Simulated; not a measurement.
Reactions of `C[Se][Ga]([F])[F]`.

Gas-phase electronic energies from the program, PBE0-D4/def2-TZVP geometries. CCSD(T)/CBS adds triple-zeta CCSD(T) − MP2 to the extrapolated MP2 energy (def2 sets, frozen cores). This one scheme is used for every species. DFT in def2-TZVPP. B3LYP here is the variant with VWN-RPA as its local correlation; programs differ in this. For Ga, Se outer-core shells are correlated without core-valence functions, which leaves a few kJ/mol of doubt a bond. Scalar relativity is left out up to krypton. Each species was taken in one conformer, which may not be the lowest.

| reaction | CCSD(T)/CBS(def2) (kcal/mol) |
| --- | --- |
| `C[Se][Ga]([F])[F]` + `CC(C)CC(C)C` → `CCC(C)CC(C)C` + `[F][Ga]([F])[SeH]` | -0.7 |
| `C[Se][Ga]([F])[F]` + `[SiH3]SS` → `CSS[SiH3]` + `[F][Ga]([F])[SeH]` | -2.5 |
| `C[Se][Ga]([F])[F]` + H₂Se → `[F][Ga]([F])[SeH]` + `C[SeH]` | 0.4 |
| `C[Se][Ga]([F])[F]` + `CC=O` → `C[Se]C(C)=O` + `[F][GaH][F]` | ? |
| `C[Se][Ga]([F])[F]` + `C[SiH3]` → `C[SiH2][Se]C` + `[F][GaH][F]` | 7.5 |
| `C[Se][Ga]([F])[F]` + BH₃ → `B[Se]C` + `[F][GaH][F]` | ? |
| `C[Se][Ga]([F])[F]` + `CBF` → `C[Se]B(C)F` + `[F][GaH][F]` | 6.0 |
| `C[Se][Ga]([F])[F]` + `[BH2][AlH2]` → `C[Se][BH][AlH2]` + `[F][GaH][F]` | -4.9 |

Task: Fill in the missing values. (Estimate.)

Result: Computed: `C[Se][Ga]([F])[F]` + `CC=O` → `C[Se]C(C)=O` + `[F][GaH][F]`: +22.8 kcal/mol; `C[Se][Ga]([F])[F]` + BH₃ → `B[Se]C` + `[F][GaH][F]`: -2.6 kcal/mol.

Largest T1 diagnostic: 0.015, for `[F][GaH][F]`.

Wall times of runs on species here (3 to 26 atoms): PBE0-D4/def2-TZVPP single point (19 runs), 0.45 to 8.5 s each on 2 to 6 threads, plus one NVIDIA H100 GPU for 2 of the runs; PBE0-D4/def2-TZVP vibrational analysis (15 runs), 3.5 s to 5.4 min each on 2 to 4 threads. They ran on various AMD EPYC, Arm Neoverse and Intel Xeon processors (where recorded). Some hosts and some GPUs were shared with other jobs. The program was a development build.
